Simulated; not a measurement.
Reactions of C₅H₈O, SMILES `C=CCC1CO1`.

Calculated with an electronic-structure code (gas phase, PBE0-D4/def2-TZVP geometries, no zero-point term in ΔE). CBS: MP2 limit from def2 TZ/QZ plus the TZ coupled-cluster correction, frozen cores. This one scheme is used for every species, atoms too. Functionals use def2-TZVPP. Open shells (•) are unrestricted, without spin–orbit coupling. Spin–orbit coupling would lower the free atoms: a little for C, O. Bonds to Ge are less sure, by a few kJ/mol each and by 10 to 20 or more in all where they break to atoms, as the def2 sets lack core-valence functions. Scalar relativity is left out up to krypton. Each species was taken in one conformer, which may not be the lowest.

```
                                                         reaction  r2SCAN-D4 (kJ/mol)  ωB97X-V (kJ/mol)  PBE-D4 (kJ/mol)  B2PLYP (kJ/mol)  CCSD(T)/CBS(def2) (kJ/mol)
                          `C=CCC1CO1` + `BO` → `BOC1CO1` + `C=CC`                  27                29               28               28                          35
                            `C=CCC1CO1` + NH₃ → `NCC1CO1` + `C=C`                  47                43               45               42                          47
                                   `C=CCC1CO1` → 5 C• + 8 H• + O•                5847              5832             5996             5768                        5815
                      `C=CCC1CO1` + `O=CO` → `O=COCC1CO1` + `C=C`                  47                44               50               45                          47
                                       `C=CCC1CO1` → `C=C(C=O)CC`                -117              -108             -115             -125                        -117
           `C=CCC1CO1` + `[OH][GeH3]` → `[GeH3][O]C1CO1` + `C=CC`                  19                21               19               20                          28
`C=CCC1CO1` + `O[Si](Cl)(Cl)Cl` → `C=CO[Si](Cl)(Cl)Cl` + `CC1CO1`                  28                29               26               30                          36
                                     `C=CCC1CO1` → `C=C(C)C(C)=O`                -143              -132             -137             -147                        -139
                        `C=CCC1CO1` + `CCS` → `C=CCSCC` + `C1CO1`                  12                15                8               14                          12
                      `C=CCC1CO1` + `FCF` → `C=CC(F)F` + `CC1CO1`                 -20               -18              -17              -18                         -15
```

Largest T1 diagnostic: 0.016, for `O=CO`.

Wall-clock times of runs on species here (4 to 16 atoms): PBE0-D4/def2-TZVPP single point (21 runs), 0.4 to 9.5 s each on 2 to 4 threads, plus one NVIDIA H100 GPU for 3 of the runs; r2SCAN-D4/def2-TZVPP single point (21 runs), 0.75 to 13 s each on 2 to 4 threads, plus one NVIDIA H100 GPU for 3 of the runs; CCSD(T)/def2-TZVPP single point (21 runs), 1.6 s to 19 min each on 2 to 4 threads, plus one NVIDIA H100 GPU for 3 of the runs; PBE0-D4/def2-TZVP vibrational analysis (15 runs), 7 s to 3.5 min each on 2 to 4 threads, plus one NVIDIA H100 GPU for one of the runs. They ran on various AMD EPYC, Arm Neoverse and Intel Xeon processors (where recorded). Some hosts and some GPUs were shared with other jobs. The program was a development build.
